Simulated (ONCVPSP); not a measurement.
**Scattering properties, ONCV potential for titanium**

| Property | Result |
| --- | --- |
| Element | Ti |
| Generator | ONCVPSP 4.0.1 |
| Type | optimised norm-conserving Vanderbilt (ONCV) |
| Functional | LDA (Perdew-Zunger) |
| Relativity | scalar-relativistic |
| Frozen core | [Ar] |
| Valence charge | 4 |
| Reference configuration | 3d2 4s2 |
| Partial waves | 4s: rc 2.30 bohr, ncon 3, nbas 7, qcut 2.7 1/bohr, 1 projector; p scattering state at 0.03 Ha: rc 2.40 bohr, ncon 4, nbas 8, qcut 4.1 1/bohr, 2 projectors, debl 3.2 Ha; 3d: rc 2.30 bohr, ncon 4, nbas 9, qcut 7.8 1/bohr, local; f scattering state at 0.04 Ha: rc 2.35 bohr, ncon 3, nbas 7, qcut 4.9 1/bohr, 1 projector |
| Local potential | the d channel |
| Core correction | Teter function, parameters optimised by the program |

The phase is arctan(r·R′/R) of the radial function R(r), unwrapped; energies in Ha, scanned from -2 to 5 Ha. A pole is an energy at which the radial function vanishes at the test radius. The pseudo phase is shifted by a multiple of π to meet the all-electron one at the reference energy, and phase errors are pseudo minus all-electron; the curves can meet again beyond the range given. Levels narrower than the energy grid can be missing from the lists of poles.

| channel | radius (bohr) | reference energy (Ha) | poles, all-electron | poles, pseudo | unbroken range about the reference energy with phases within 0.05 rad | phase error 1 Ha above the reference energy (rad) |
| --- | --- | --- | --- | --- | --- | --- |
| s | 2.33 | -0.17 | 1.85 | 1.28, 4.28 | -1.7 to 0.8 | -0.052 |
| p | 2.43 | 0.03 | -1.37, 2.04 | 0.24, 2.13 | -0.4 to 0.1 | -3.089 |
| d | 2.33 | -0.16 | 0.06, 3.00 | 0.08, 4.18 | -0.3 to 0.2 | +0.444 |
| f | 2.39 | 0.04 | 2.56 | 2.33 | below 2.3 | -0.015 |

Note: ghosts flagged at negative energy: s at -87.5 eV, p at -352.9 eV; GHOST(+) flagged for p at 6.4 eV. A true bound ghost makes a file unfit for plane-wave use.

Phases in the s channel:

```json
{"E (Ha)": "-1.98", "all-electron": "1.334", "pseudo": "1.259"}
{"E (Ha)": "-1.80", "all-electron": "1.288", "pseudo": "1.235"}
{"E (Ha)": "-1.62", "all-electron": "1.248", "pseudo": "1.205"}
{"E (Ha)": "-1.44", "all-electron": "1.206", "pseudo": "1.169"}
{"E (Ha)": "-1.26", "all-electron": "1.155", "pseudo": "1.122"}
{"E (Ha)": "-1.08", "all-electron": "1.090", "pseudo": "1.060"}
{"E (Ha)": "-0.90", "all-electron": "1.000", "pseudo": "0.974"}
{"E (Ha)": "-0.72", "all-electron": "0.869", "pseudo": "0.846"}
{"E (Ha)": "-0.54", "all-electron": "0.664", "pseudo": "0.647"}
{"E (Ha)": "-0.36", "all-electron": "0.334", "pseudo": "0.326"}
{"E (Ha)": "-0.18", "all-electron": "-0.133", "pseudo": "-0.133"}
{"E (Ha)": "0.00", "all-electron": "-0.593", "pseudo": "-0.600"}
{"E (Ha)": "0.18", "all-electron": "-0.912", "pseudo": "-0.931"}
{"E (Ha)": "0.36", "all-electron": "-1.111", "pseudo": "-1.139"}
{"E (Ha)": "0.54", "all-electron": "-1.238", "pseudo": "-1.276"}
{"E (Ha)": "0.72", "all-electron": "-1.325", "pseudo": "-1.372"}
{"E (Ha)": "0.90", "all-electron": "-1.389", "pseudo": "-1.445"}
{"E (Ha)": "1.08", "all-electron": "-1.438", "pseudo": "-1.507"}
{"E (Ha)": "1.26", "all-electron": "-1.477", "pseudo": "-1.564"}
{"E (Ha)": "1.44", "all-electron": "-1.510", "pseudo": "-1.623"}
{"E (Ha)": "1.62", "all-electron": "-1.538", "pseudo": "-1.692"}
{"E (Ha)": "1.80", "all-electron": "-1.564", "pseudo": "-1.791"}
{"E (Ha)": "1.98", "all-electron": "-1.588", "pseudo": "-1.969"}
{"E (Ha)": "2.16", "all-electron": "-1.612", "pseudo": "-2.427"}
{"E (Ha)": "2.34", "all-electron": "-1.636", "pseudo": "-3.524"}
{"E (Ha)": "2.52", "all-electron": "-1.660", "pseudo": "-4.153"}
{"E (Ha)": "2.70", "all-electron": "-1.688", "pseudo": "-4.371"}
{"E (Ha)": "2.88", "all-electron": "-1.718", "pseudo": "-4.476"}
{"E (Ha)": "3.06", "all-electron": "-1.756", "pseudo": "-4.538"}
{"E (Ha)": "3.24", "all-electron": "-1.803", "pseudo": "-4.582"}
{"E (Ha)": "3.42", "all-electron": "-1.866", "pseudo": "-4.614"}
{"E (Ha)": "3.60", "all-electron": "-1.960", "pseudo": "-4.640"}
{"E (Ha)": "3.78", "all-electron": "-2.115", "pseudo": "-4.662"}
{"E (Ha)": "3.96", "all-electron": "-2.402", "pseudo": "-4.682"}
{"E (Ha)": "4.14", "all-electron": "-2.952", "pseudo": "-4.699"}
{"E (Ha)": "4.32", "all-electron": "-3.624", "pseudo": "-4.716"}
{"E (Ha)": "4.50", "all-electron": "-4.037", "pseudo": "-4.733"}
{"E (Ha)": "4.68", "all-electron": "-4.248", "pseudo": "-4.749"}
{"E (Ha)": "4.86", "all-electron": "-4.367", "pseudo": "-4.766"}
```

Run time: the ONCVPSP run behind this needed 2.6 s of wall time on one thread (processor not recorded).
